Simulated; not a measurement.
Calculated with an electronic-structure code (gas phase, PBE0-D4/def2-TZVP geometries, no zero-point term in ΔE). CCSD(T)/CBS adds triple-zeta CCSD(T) − MP2 to the extrapolated MP2 energy (def2 sets, frozen cores). This one scheme is used for every species. For Se outer-core shells are correlated without core-valence functions, which leaves a few kJ/mol of doubt a bond. Scalar relativity is left out up to krypton. One conformer a species, not always the lowest. Close contacts that the SMILES don't draw, and that count in the energies: Se···Al 2.66 Å in `[AlH2][O]C[SeH]`.

Consider the substitution at a C–C bond: `CCC[O][AlH2]` + H₂Se → `[AlH2][O]C[SeH]` + ethane.

```csv
species,SCS-MP2/def2-TZVPP energy (Eh)
`CCC[O][AlH2]`,-436.60069
H₂Se,-2401.28007
`[AlH2][O]C[SeH]`,-2758.24363
`CC`,-79.64041
```

Work out ΔE.

ΔE = (-2758.24363) + (-79.64041) − (-436.60069) − (-2401.28007) = -0.00328 Eh = -8.6 kJ/mol. CCSD(T)/CBS gives -11.4 kJ/mol.

Largest T1 diagnostic among the species: 0.011.

Leaving LDA and LC-ωPBE aside and taking each functional with its dispersion term where it has one, the values, not all of them listed here, spread over 27.7 kJ/mol, from revPBE-D4 to CAM-B3LYP-D4. LDA lies +5.3 kJ/mol from PBE without D4. In def2-TZVPP, CCSD(T) changes the Hartree–Fock value by −21.4 kJ/mol (the triples alone add −5.9 kJ/mol) and MP2 changes it by −25.0 kJ/mol. From r2SCAN to r2SCAN0 (25 % exact exchange), in def2-TZVPP and without D4, ΔE moves by +5.5 kJ/mol.

Wall-clock times of runs on species here (3 to 14 atoms): revPBE-D4/def2-TZVPP single point (4 runs), 0.45 to 2.5 s each; PBE0-D4/def2-TZVP vibrational analysis (4 runs), 4.5 s to 4.1 min each. They ran on 2 to 4 threads of various AMD EPYC, Arm Neoverse and Intel Xeon processors (where recorded). Some hosts were shared with other jobs. The program was a development build.
